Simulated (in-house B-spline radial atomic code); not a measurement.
Rn. Computed with a B-spline radial atomic code. Model: non-relativistic spherical atom: semilocal Troullier-Martins pseudo-atom, one channel per l, against all electrons, high spin, G0W0 and RPA with empty states to l = 8, local potential for every l without a channel, a model core (radius 0 = none) keeps its share of the functional.

The core holds an angular momentum without a channel of its own, so the local potential lets valence electrons into it.

Without relativity these are model numbers for so heavy an element.

What the tables leave out is listed at the end.

The pseudopotential gives back the lowest level of each angular momentum of its own functional in the configuration it was made in; a second state of the same l is only approximately right. Exact exchange, RPA and GW see the smooth pseudo-orbitals and miss the exchange with the core, for which the functional's share stands in. The column with an uncorrelated core keeps all orbitals and exact exchange, and so separates missing core correlation from pseudisation. Only the three outermost levels and the lowest empty one were computed. RPA here is direct RPA, with no exchange kernel, and its energies carry an (l + 1/2)⁻⁴ tail. A hybrid on a potential with a model core restores only its own semilocal share of the core's exchange.

Command:
```bash
python run_psgw.py task.json out
```
Settings (lengths in bohr, energies in hartree):
```
Z                      86
electrons              86
configuration          [Xe] 4f14 5d10 6s2 6p6
generated_in           [Xe] 4f14 5d10 6s2 6p6
functional             pbe,pbe
core_shells            13
radius_factor          1.15
core_correction        True
```

Run time, properties included: 43 s on 1 thread of Arm Neoverse N1 (shared host).

Given: made with PBE; model core radius 1.566 bohr; local radius 2.198 bohr; mean-field start PBE.

Valence shells of the generating configuration: 6s, 6p.

Channel: s 2.156, p 2.436 (radii in bohr).

Computed: largest level miss in the spin-unpolarised generating configuration 0 eV; valence RPA correlation energy all-electron orbitals -0.32471 hartree; valence RPA correlation energy pseudo -0.5067 hartree; all-electron RPA polarisability, core included 31.361 bohr³.

| level | occupied | mean-field all-electron (eV) | mean-field pseudo minus all (eV) | G0W0 all-electron (eV) | G0W0 uncorrelated core minus all (eV) | G0W0 pseudo minus all (eV) | exchange self-energy all-electron (eV) | exchange self-energy pseudo (eV) |
| --- | --- | --- | --- | --- | --- | --- | --- | --- |
| 6p | 1 | -7.8301 | 0 | -11.677 | 0.32 | -0.048 | -17.571 | -14.279 |

Task: What is the pseudo-atom RPA polarisability?

Result: 34.364 bohr³.

Given: mean-field start PBE0.

Computed: valence RPA correlation energy all-electron orbitals -0.29792 hartree; all-electron RPA polarisability, core included 27.521 bohr³; pseudo-atom RPA polarisability 30.492 bohr³.

```json
{"level": "6p", "occupied": "1", "mean-field all-electron (eV)": "-9.0281", "mean-field pseudo minus all (eV)": "0.041", "G0W0 all-electron (eV)": "-11.891", "G0W0 uncorrelated core minus all (eV)": "0.324", "G0W0 pseudo minus all (eV)": "-0.034", "exchange self-energy all-electron (eV)": "-17.576", "exchange self-energy pseudo (eV)": "-14.224"}
```

Task: What is the valence RPA correlation energy pseudo?

Result: -0.42851 hartree.

Among the listed levels the largest G0W0 shift of the pseudo-atom is -0.05 eV, for 6p on the PBE start, while leaving the core uncorrelated moves that level by +0.32 eV. The rest, -0.37 eV, comes from pseudisation and the lost core exchange. Not in the tables (levels of low weight, unsolved or above zero; the highest and the empty levels are kept at any weight): on PBE the G0W0 levels 6s (pseudo minus all -1.95 eV, weights 0.21 and 0.08); on PBE0 the G0W0 levels 6s (pseudo minus all +3.27 eV, weights 0.36 and 0.23); no Hartree-Fock pseudo-atom is run with a model core.
